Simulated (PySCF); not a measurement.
Identify the unknown among the candidates.

All candidates are C2H7F3OSi2.

- 13C NMR: chemical shifts (computed TMS as zero) by class: 130.6 (1 C), 17.0 (1 C) ppm [GIAO KT3/pcSseg-1]
- XPS: Si2p3/2 107.0, Si2p3/2 107.7, C1s 290.7, C1s 298.1, O1s 538.9, F1s 693.8 (×3), Si1s 1846.7, Si1s 1847.6 eV [ΔSCF SCAN, pcX-2 on the ionised atom, pcseg-1 elsewhere, spin-free X2C, 2p3/2 from a spin–orbit splitting computed afterwards within the 2p shell]
- Dipole: 2.77 D [B3LYP/def2-SVPD]
- Rotational structure: rotational constants A, B, C: 1.906, 1.090, 0.809 GHz [PBE0-D3(BJ)/def2-SVP]
- Polarisability: 83.6 au [B3LYP/def2-SVPD]
- UV, first state: lowest singlet excitation: 7.03 eV (176 nm, f = 0.000) [TDDFT B3LYP/def2-SVPD]
- NMR, other nuclei: isotropic shieldings of nuclei other than C and H, by class: 312 (1 O), 233 (3 F), 382 (1 Si), 435 (1 Si) ppm [GIAO KT3/pcSseg-1]
- Triplet: lowest triplet excitation (Tamm–Dancoff): 6.72 eV [TDA B3LYP/def2-SVPD]
- 1H NMR: chemical shifts (computed TMS as zero) by class: 5.20 (1 H), 5.05 (1 H), 3.96 (3 H), 1.83 (1 H), 0.47 (1 H) ppm [GIAO KT3/pcSseg-1]
- UV, strongest line: among the 10 lowest singlet transitions: S2 at 7.42 eV (167 nm, f = 0.057) [TDDFT B3LYP/def2-SVPD]

Electronic properties: PySCF, gas phase, density fitting. Levels stand in brackets. One conformer (not necessarily the lowest) at the PBE0-D3(BJ)/def2-SVP geometry, without solvent, vibrations or thermal averaging. NMR classes are plain means over equivalent atoms (diastereotopic ones count apart unless rotation or inversion swaps them), as if these changed places fast.

**Question.** Which candidate is it?
A. `C[Si@@H](O[SiH3])C(F)(F)F`
B. `CO[Si@@H]([SiH3])C(F)(F)F`
C. `FC(F)(F)C[SiH2]O[SiH3]`
D. `O[SiH2][C@@H]([SiH3])C(F)(F)F`

**Answer.** D. It is `O[SiH2][C@@H]([SiH3])C(F)(F)F`. Numbering: `[OH:1][SiH2:2][C@@H:3]([SiH3:4])[C:5]([F:6])([F:7])[F:8]`. Its formula, C2H7F3OSi2, gives 0 degrees of unsaturation, so no ring and no π bond. 2 carbons fall into 2 classes; from least to most shielded: CF3 carbon [C5] (130.6 ppm), sp3 carbon bound to silicon [C3] (17.0 ppm). Hydrogen classes from least to most shielded: 1 H on an oxygen-bound silicon, Si2 (5.20 ppm), 1 H on an oxygen-bound silicon, Si2 (5.05 ppm), 3 H on an SiH3 silicon, Si4 (3.96 ppm), 1 H on an sp3 carbon bound to silicon, C3 (1.83 ppm), 1 H on a silanol oxygen, O1 (0.47 ppm). The other shieldings belong to: 312 ppm, silanol oxygen [O1]; 233 ppm, fluorine of a CF3 group [F6/F7/F8]; 382 ppm, oxygen-bound silicon [Si2]; 435 ppm, SiH3 silicon [Si4]. The core levels belong to: Si2p3/2 107.0 eV, SiH3 silicon [Si4]; Si2p3/2 107.7 eV, oxygen-bound silicon [Si2]; C1s 290.7 eV, sp3 carbon bound to silicon [C3]; C1s 298.1 eV, CF3 carbon [C5]; O1s 538.9 eV, silanol oxygen [O1]; F1s 693.8 eV, fluorine of a CF3 group [F6/F7/F8]; Si1s 1846.7 eV, SiH3 silicon [Si4]; Si1s 1847.6 eV, oxygen-bound silicon [Si2]. One atom of each topological class was ionised and stands for its class. S1 is mainly HOMO→LUMO (weight 0.87); the largest Löwdin shares of the orbital it empties are 0.28 on the silanol oxygen, 0.22 on the oxygen-bound silicon, 0.20 on an Si–H hydrogen and 0.11 on the sp3 carbon bound to silicon, of the orbital it fills 0.27 on the silanol oxygen, 0.26 on the oxygen-bound silicon, 0.14 on the hydroxyl hydrogen and 0.07 on an Si–H hydrogen. The optimised geometry has point group C1 and is an asymmetric top.

The others, at the same levels:
- `C[Si@@H](O[SiH3])C(F)(F)F` fails: its computed 13C shifts are 130.5 (1 C), -3.6 (1 C) ppm, core binding energies are Si2p3/2 107.7, Si2p3/2 107.8, C1s 290.8, C1s 297.3, O1s 538.2, F1s 693.7 (×3), Si1s 1847.7, Si1s 1847.7 eV and 1H shifts are 4.99 (3 H), 4.75 (1 H), 0.44 (3 H) ppm.
- `FC(F)(F)C[SiH2]O[SiH3]` fails: its computed 13C shifts are 128.8 (1 C), 23.6 (1 C) ppm, core binding energies are Si2p3/2 107.8, Si2p3/2 107.8, C1s 291.2, C1s 298.3, O1s 538.2, F1s 693.9 (×3), Si1s 1847.7, Si1s 1847.7 eV and 1H shifts are 5.09 (2 H), 4.98 (3 H), 1.70 (2 H) ppm.
- `CO[Si@@H]([SiH3])C(F)(F)F` fails: its computed 13C shifts are 131.8 (1 C), 56.9 (1 C) ppm, core binding energies are Si2p3/2 106.9, Si2p3/2 107.5, C1s 292.6, C1s 297.2, O1s 538.4, F1s 693.6 (×3), Si1s 1846.6, Si1s 1847.3 eV and 1H shifts are 4.98 (1 H), 3.78 (3 H), 3.38 (3 H) ppm.

Each candidate is one conformer, not necessarily the lowest. The conformers computed, where there is a choice (atom-mapped SMILES and torsion angles):
- `[OH:1][SiH2:2][C@@H:3]([SiH3:4])[C:5]([F:6])([F:7])[F:8]`: O1–Si2–C3–Si4 30°, Si2–C3–C5–F6 -76°, H–O1–Si2–C3 -168°
- `[CH3:1][Si@@H:2]([O:3][SiH3:4])[C:5]([F:6])([F:7])[F:8]`: C1–Si2–O3–Si4 164°, C1–Si2–C5–F6 -50°
- `[F:1][C:2]([F:3])([F:4])[CH2:5][SiH2:6][O:7][SiH3:8]`: F1–C2–C5–Si6 62°, C2–C5–Si6–O7 -178°, C5–Si6–O7–Si8 -178°
- `[CH3:1][O:2][Si@@H:3]([SiH3:4])[C:5]([F:6])([F:7])[F:8]`: C1–O2–Si3–Si4 177°, O2–Si3–C5–F6 -61°

Time and hardware: 10 timed runs behind this (inputs of 15 atoms) took 26 s to 4.3 min of wall time each (median 65 s), on one thread of Arm Neoverse V2. Among them: KT3/pcSseg-1 NMR shielding (4 runs), 26 to 31 s each; PBE0-D3(BJ)/def2-SVP geometry optimisation, 3.4 min; TDDFT B3LYP/def2-SVPD, 4.3 min. Each time covers all that its run computed. The hosts were shared with other jobs.
